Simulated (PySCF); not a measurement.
HgI (SMILES [I][Hg+]), charge +1, singlet, geometry from GFN2-xTB (such geometries of metal compounds can be far from the true shape) (core potentials on Hg, I).

Here is a job for PySCF.
```python
from pyscf import gto, scf, dft

mol = gto.Mole()
mol.atom = '''
    Hg   -0.00000000   -0.00000000   -1.01427299
    I     0.00000000    0.00000000    1.53097810
'''
mol.basis = 'def2-tzvp'
mol.ecp = {'Hg': 'def2-tzvp', 'I': 'def2-tzvp'}
mol.charge = 1
mol.verbose = 4
mol.build()

mf = dft.RKS(mol)
mf.xc = 'revpbe'
mf = mf.density_fit(auxbasis='def2-universal-jkfit')
mf.kernel()
```

What HOMO energy does DF-REVPBE/def2-TZVP (PySCF) give?

-12.26 eV

What is the computed total energy (DF-REVPBE/def2-TZVP)?

-451.0291 Eh

Estimate the number of basis functions that DF-REVPBE/def2-TZVP returns for this input.

93

Estimate the HOMO-LUMO gap that DF-REVPBE/def2-TZVP returns for this input.

0.89 eV

Give the Mulliken (on the basis functions themselves) charges in atom order at the level DF-REVPBE/def2-TZVP.

Hg1 0.81, I2 0.19

Estimate the nuclear repulsion energy that DF-REVPBE/def2-TZVP returns for this input.

103.9538 Eh
